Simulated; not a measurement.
Question: Es64+, 35 electrons, occupied as [Ar] 3d10 4s2 4p5 (the NIST ground configuration). Method: Dirac Kohn-Sham, relativistic LDA (MacDonald-Vosko exchange, VWN5 correlation), spin-unpolarised, spherical densities, finite nucleus; open shells fill j = l - 1/2 first; Fermi nuclear charge, rms radius 5.85 fm (estimated from 0.836 A^(1/3) + 0.57 fm); computed with a radial shooting solver on a logarithmic mesh with Libxc functionals. Some entries of the table are withheld. Estimate them.

orbital,occ.,eigenvalue (Ry),r(max) (bohr)
1s1/2,2,-10394.12,0.007116
2s1/2,2,(1),0.04347
2p1/2,2,(2),0.03031
2p3/2,4,(3),0.04013
3s1/2,2,-779.4481,0.1223
3p1/2,2,-752.2455,0.1124
3p3/2,4,-654.2448,0.1312
3d3/2,4,-613.0768,0.09983
3d5/2,6,-593.6573,0.1047
4s1/2,2,-376.7241,0.2579
4p1/2,2,-364.5128,0.2516
4p3/2,3,-330.5887,0.2806

Answer: 
(1) 2s1/2 eigenvalue (Ry): -2233.022
(2) 2p1/2 eigenvalue (Ry): -2172.303
(3) 2p3/2 eigenvalue (Ry): -1770.503

The run behind this took 0.09 s of wall time on one thread (processor not recorded).
